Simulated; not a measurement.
Several starts with the same atoms were relaxed. CH4Ga2. Multiplicity 1 throughout.

A. [Ga][CH2][GaH2]
B. [CH][GaH][GaH2]
C. [GaH2][C][GaH2]
D. [CH3][GaH][Ga]

**Question.** From which guess does PBE/def2-TZVP, restricted reach the lowest energy?

**Answer.** A and D (final structure: same bonds; Cs).

```csv
,first stationary point,final structure,point group,ΔE (kcal/mol)
A,minimum,same bonds,Cs,0.1
B,minimum,"formed Ga–H, Ga–C (bonds: 2 C–Ga, 1 C–H, 1 Ga–Ga, 4 Ga–H)",C2v,23.8
C,minimum,same bonds,D2h,85.0
D,minimum,same bonds,Cs,0.0
```

ΔE is the electronic energy of the final structure above the lowest one found. Bonds are judged by distance (1.2 times the sum of covalent radii, 1.32 for bridging hydrogen, 1.5 where pieces are held stiffly; atoms across a flat four-ring of two O, N, S or halogen bridges, and doubly bridged s-block atoms, are not joined). These are local relaxations, not a global search. Each isomer stands in the conformation that its start led to.
C: The multiplicity was held at 1; other spin states were not compared, and one may lie lower.
